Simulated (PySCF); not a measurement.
**Trend along the halogens: MSi molecules**

CCSD(T) with double-zeta basis sets in PySCF, for the lowest determinant that a PBE0 search found; no spin–orbit coupling. De refers to high-spin ground-configuration atoms.

```csv
M,basis,"reference, frozen orbitals",state (unpaired electrons),Re (Å),ωe (cm⁻¹),De (eV)
Cl,def2-SVPD,"UHF, 10",doublet (π ↑),2.118,506,3.91
Br,pcseg-1,"UHF, 14",doublet (π ↑),2.274,409,3.41
I,x2c-SVPall,"UHF, 23",doublet (π ↑),2.474,357,2.83
At,cc-pV(D+d)Z/cc-pVDZ-PP,"UHF, 9",doublet (π ↑),2.579,324,2.53
```

The shortest bond is that of SiCl (2.118 Å), the longest that of SiAt (2.579 Å). SiCl is bound most strongly (3.91 eV) and SiAt least (2.53 eV).

The rows differ in basis set, which adds steps of its own.

Down a group the atoms grow and get heavier, so bonds lengthen and wavenumbers fall; this series shows no clear exception.

Correlated steps freeze the inner cores (9 to 23 orbitals); shallow outer-core shells are correlated. Correlated levels converge slowly with the basis: in double zeta they bind strong bonds too weakly, by up to about 1 eV, and carry superposition errors of some tenths. Spin–orbit coupling is left out, which matters for elements this heavy, above all for dissociation energies. States were picked by a PBE0 search and need not be the measured ground states.
